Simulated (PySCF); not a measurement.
## PhOCH2F in a uniform electric field

Compound: PhOCH2F, C7H7FO.
Geometry (GFN2-xTB, Å), atoms numbered from 1 in this order:
```xyz
16
C7H7FO angstrom
F      2.988   -0.757    0.656
C      2.629   -0.085   -0.491
O      1.651    0.839   -0.260
C      0.352    0.412   -0.045
C     -0.008   -0.904    0.207
C     -1.344   -1.216    0.402
C     -2.315   -0.234    0.351
C     -1.947    1.081    0.114
C     -0.620    1.407   -0.084
H      2.336   -0.859   -1.219
H      3.519    0.460   -0.826
H      0.733   -1.684    0.275
H     -1.621   -2.241    0.598
H     -3.353   -0.489    0.500
H     -2.698    1.856    0.080
H     -0.311    2.423   -0.270
```

Level: B3LYP/def2-SVPD (PySCF); nuclei fixed, core orbitals frozen in the response. Permanent dipole (-0.658, -0.202, -1.396) D (1 au = 2.5417 D). Static polarisability (au):

```
x   110.96  -1.88  -6.94
y    -1.88  89.37  -5.41
z    -6.94  -5.41  56.64
```

Only the terms in μ and α are kept: μ(F) = μ + αF and ΔE = −μ·F − ½ F·αF.

(1) A field of 0.002 au (0.103 V/Å) is applied along each axis in both senses. Find the induced dipole, the size of the total dipole and the two energy terms.

(2) For the field (0.0014, 0.0016, -0.0020) au, what is the induced dipole, and what angle does it make with the field?

(3) Which field along μ doubles the dipole in that direction (linear response)?

(4) What field makes μF equal to kT at 298 K?

(5) A unit point charge sits 15 Å away. Estimate the induction energy −αe²/2R⁴ with the mean polarisability, treating the molecule as a point.

Answers

(1) 
```json
{"field along": "+x", "induced x (D)": "0.564", "induced y (D)": "-0.010", "induced z (D)": "-0.035", "total size (D)": "1.450", "−μ·F (kJ/mol)": "+1.359", "−½F·αF (kJ/mol)": "-0.583"}
{"field along": "−x", "induced x (D)": "-0.564", "induced y (D)": "0.010", "induced z (D)": "0.035", "total size (D)": "1.839", "−μ·F (kJ/mol)": "-1.359", "−½F·αF (kJ/mol)": "-0.583"}
{"field along": "+y", "induced x (D)": "-0.010", "induced y (D)": "0.454", "induced z (D)": "-0.028", "total size (D)": "1.592", "−μ·F (kJ/mol)": "+0.417", "−½F·αF (kJ/mol)": "-0.469"}
{"field along": "−y", "induced x (D)": "0.010", "induced y (D)": "-0.454", "induced z (D)": "0.028", "total size (D)": "1.650", "−μ·F (kJ/mol)": "-0.417", "−½F·αF (kJ/mol)": "-0.469"}
{"field along": "+z", "induced x (D)": "-0.035", "induced y (D)": "-0.028", "induced z (D)": "0.288", "total size (D)": "1.327", "−μ·F (kJ/mol)": "+2.884", "−½F·αF (kJ/mol)": "-0.297"}
{"field along": "−z", "induced x (D)": "0.035", "induced y (D)": "0.028", "induced z (D)": "-0.288", "total size (D)": "1.804", "−μ·F (kJ/mol)": "-2.884", "−½F·αF (kJ/mol)": "-0.297"}
```

(2) αF = (0.422, 0.384, -0.335) D, at 13.9° to the field. The polarisability along this direction, F·αF/F², is 86.61 au, against a mean of 85.66 au.

(3) The polarisability along the dipole is 60.17 au, so F = 0.6124 au / 60.17 au = 0.0102 au = 0.52 V/Å; higher-order terms are ignored.

(4) kT = 0.9437 × 10⁻³ Eh, so F = 0.00154 au = 7.92 MV/cm.

(5) R = 28.35 bohr, so the energy is −85.7/(2 × 28.35⁴) Eh = -0.174 kJ/mol. The charge–dipole term at its most favourable orientation, −μe/R², is -2 kJ/mol.

Isolated species at its GFN2-xTB geometry (one conformer only).

The TDDFT B3LYP/def2-SVPD run behind this (16 atoms in its input) needed 43 s (wall time) on one thread (processor not recorded).
